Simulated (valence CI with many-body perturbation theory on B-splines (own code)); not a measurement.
Forbidden lines of Hs²⁷⁺

Calculated by valence CI with perturbative core correlation (CI+MBPT): three valence electrons over a frozen Dirac-Fock core [Xe] 4f14 5d10, radial functions for each j: 8 s, 8 p, 9 d, 9 f, 6 g, 3 h, 2 i, with the one-electron correlation potential Σ1, the two-electron term Σ2, the three-electron term Σ3, Breit, model QED; selected CI, second order for the rest (own B-spline code, finite nucleus).

No measured spectrum was set against this ion. As an estimate, large intervals hold to a few tenths of a per cent, small ones and those within an open d or f shell to about a per cent. Core correlation moves these levels by up to 10000 cm⁻¹, and in measured spectra 5 to 20 % of such shifts remained as error; rates that hang on mixing are uncertain with them. The start configuration was taken from a lighter ion of the sequence.

Lines 1 to 50 of 95 in falling wavelength, among levels below 185260 cm⁻¹, chosen from the decays that carry over 1 % of a level's rate. Wavelengths and rates use the calculated energies. Electric multipoles are in the length gauge, E1 and E2 with the static RPA response of the core. S is in atomic units (e²a₀⁴ for E2 and M2, e²a₀⁶ for E3), for M1 in squared Bohr magnetons. Weak lines are less certain than strong ones. Lines between different terms over intervals too small for the method are left out, as are lines whose strength nearly cancels. Where a level lies close to another of its J and parity, the split of strength between their lines is uncertain. The highest levels of a list are the least certain.

Levels are named by their leading jj configuration (3d3/2^4 stands for four electrons in 3d with j = 3/2), which in mixed levels can hold well under half, so a name can repeat and another be missing. Letters in brackets count levels of one name in rising energy.

```csv
λ vac (nm),Upper,Lower,Type,A (s⁻¹),S (a.u.)
1146,(5f5/2^2 6s) J=9/2,(5f5/2^2 6s) J=7/2,M1,1.56e+01,8.74e+00
989.6,(5f5/2^2 5f7/2) J=7/2 [a],(5f5/2^2 5f7/2) J=9/2 [a],M1,1.43e+01,4.11e+00
784.7,(5f5/2^2 5f7/2) J=15/2,(5f5/2^2 5f7/2) J=13/2,M1,2.24e+01,6.41e+00
711.1,(5f5/2^3) J=5/2,(5f5/2^3) J=3/2,M1,3.14e+00,2.52e-01
668.4,(5f5/2 5f7/2^2) J=15/2,(5f5/2 5f7/2^2) J=13/2 [a],M1,2.44e+01,4.33e+00
467.9,(5f5/2^2 5f7/2) J=13/2,(5f5/2^2 5f7/2) J=11/2 [a],M1,1.98e+02,1.05e+01
392.2,(5f5/2 5f7/2^2) J=17/2,(5f5/2 5f7/2^2) J=15/2,M1,9.71e+01,3.91e+00
391.8,(5f5/2 5f7/2 6s) J=13/2,(5f5/2 5f7/2 6s) J=11/2 [a],M1,2.88e+02,8.99e+00
341.6,(5f5/2^2 5f7/2) J=5/2 [a],(5f5/2^3) J=5/2,M1,8.99e+01,7.96e-01
337.6,(5f5/2^2 5f7/2) J=11/2 [b],(5f5/2^2 5f7/2) J=9/2 [a],M1,6.16e+01,1.05e+00
336.2,(5f5/2^2 5f7/2) J=3/2 [a],(5f5/2^3) J=5/2,M1,5.43e+01,3.06e-01
322.0,(5f5/2 5f7/2^2) J=11/2 [a],(5f5/2^2 5f7/2) J=11/2 [b],M1,8.72e+01,1.30e+00
316.6,(5f5/2^2 5f7/2) J=7/2 [a],(5f5/2^3) J=5/2,M1,2.08e+01,1.95e-01
277.4,(5f5/2^2 5f7/2) J=9/2 [b],(5f5/2^2 5f7/2) J=9/2 [a],M1,1.18e+02,9.35e-01
273.5,(5f5/2 5f7/2^2) J=9/2 [b],(5f5/2^2 5f7/2) J=9/2 [b],M1,5.98e+02,4.53e+00
272.8,(5f5/2 5f7/2^2) J=13/2 [a],(5f5/2^2 5f7/2) J=13/2,M1,3.96e+02,4.17e+00
271.9,(5f5/2 5f7/2^2) J=13/2 [b],(5f5/2 5f7/2^2) J=13/2 [a],M1,7.51e+01,7.83e-01
269.3,(5f5/2 5f7/2 6s) J=7/2 [a],(5f5/2^2 6s) J=5/2,M1,9.54e+02,5.53e+00
263.6,(5f7/2^2 6s) J=13/2,(5f5/2 5f7/2 6s) J=13/2,M1,4.15e+02,3.94e+00
262.9,(5f5/2^3) J=5/2,(5f5/2^3) J=9/2,E2,3.70e-01,2.49e-01
257.3,(5f5/2 5f7/2^2) J=15/2,(5f5/2^2 5f7/2) J=15/2,M1,9.01e+02,9.10e+00
244.7,(5f5/2^2 5f7/2) J=7/2 [b],(5f5/2^3) J=5/2,M1,1.78e+03,7.75e+00
243.2,(5f5/2 5f7/2^2) J=11/2 [b],(5f5/2^2 5f7/2) J=9/2 [b],M1,3.71e+02,2.38e+00
236.6,(5f5/2 5f7/2^2) J=5/2 [a],(5f5/2^2 5f7/2) J=3/2 [b],M1,2.75e+02,8.11e-01
230.7,(5f5/2^2 5f7/2) J=5/2 [a],(5f5/2^3) J=3/2,M1,1.43e+03,3.92e+00
229.6,(5f5/2^2 5f7/2) J=11/2 [b],(5f5/2^2 5f7/2) J=11/2 [a],M1,4.74e+01,2.55e-01
228.3,(5f5/2^2 5f7/2) J=3/2 [a],(5f5/2^3) J=3/2,M1,1.32e+03,2.34e+00
223.1,(5f5/2 5f7/2 6s) J=11/2 [a],(5f5/2^2 6s) J=9/2,M1,2.43e+03,1.20e+01
222.8,(5f7/2^2 6s) J=9/2,(5f5/2 5f7/2 6s) J=7/2 [b],M1,6.60e+02,2.70e+00
219.3,(5f5/2^2 5f7/2) J=11/2 [a],(5f5/2^3) J=9/2,M1,2.97e+03,1.39e+01
219.1,(5f5/2 5f7/2^2) J=9/2 [c],(5f5/2 5f7/2^2) J=7/2 [a],M1,4.71e+02,1.83e+00
218.6,(5f5/2 5f7/2^2) J=9/2 [a],(5f5/2^2 5f7/2) J=7/2 [a],M1,9.62e+02,3.73e+00
217.7,(5f5/2^2 5f7/2) J=7/2 [c],(5f5/2^2 5f7/2) J=5/2 [b],M1,7.80e+02,2.38e+00
212.1,(5f5/2 5f7/2^2) J=7/2 [a],(5f5/2^2 5f7/2) J=7/2 [a],M1,4.36e+02,1.23e+00
210.3,(5f5/2 5f7/2^2) J=11/2 [b],(5f5/2^2 5f7/2) J=11/2 [b],M1,1.27e+03,5.27e+00
209.6,(5f7/2^3) J=15/2,(5f5/2 5f7/2^2) J=15/2,M1,1.39e+03,7.61e+00
208.7,(5f5/2 5f7/2 6s) J=9/2 [a],(5f5/2^2 6s) J=9/2,M1,1.09e+02,3.68e-01
207.8,(5f7/2^3) J=11/2,(5f5/2 5f7/2^2) J=11/2 [b],M1,1.11e+03,4.42e+00
207.3,(5f5/2 5f7/2^2) J=1/2,(5f5/2^2 5f7/2) J=3/2 [b],M1,1.84e+03,1.21e+00
205.2,(5f7/2^3) J=3/2,(5f5/2 5f7/2^2) J=1/2,M1,7.09e+02,9.09e-01
202.4,(5f7/2^2 6s) J=9/2,(5f5/2 5f7/2 6s) J=9/2 [b],M1,9.74e+02,3.00e+00
202.2,(5f5/2 5f7/2^2) J=7/2 [a],(5f5/2^2 5f7/2) J=5/2 [a],M1,1.77e+03,4.34e+00
200.6,(5f5/2^2 5f7/2) J=3/2 [b],(5f5/2^3) J=5/2,M1,6.09e+02,7.29e-01
199.9,(5f5/2^2 5f7/2) J=5/2 [b],(5f5/2^3) J=5/2,M1,9.99e+02,1.77e+00
195.2,(5f5/2 5f7/2^2) J=5/2 [a],(5f5/2^2 5f7/2) J=7/2 [b],M1,3.65e+02,6.04e-01
195.1,(5f5/2 5f7/2^2) J=13/2 [b],(5f5/2^2 5f7/2) J=11/2 [b],M1,5.68e+02,2.19e+00
193.8,(5f5/2 5f7/2^2) J=15/2,(5f5/2^2 5f7/2) J=13/2,M1,1.33e+03,5.74e+00
190.1,(5f5/2 5f7/2 6s) J=5/2 [a],(5f5/2^2 6s) J=3/2,M1,1.77e+03,2.71e+00
189.9,(5f7/2^3) J=11/2,(5f5/2 5f7/2^2) J=9/2 [b],M1,1.59e+03,4.83e+00
187.9,(5f5/2 5f7/2^2) J=9/2 [b],(5f5/2^2 5f7/2) J=7/2 [b],M1,2.32e+03,5.70e+00
```

A run of the calculation behind this took 2.9 min (wall time) on one thread of Intel Xeon Platinum 8488C (Sapphire Rapids). The host was shared with other jobs.
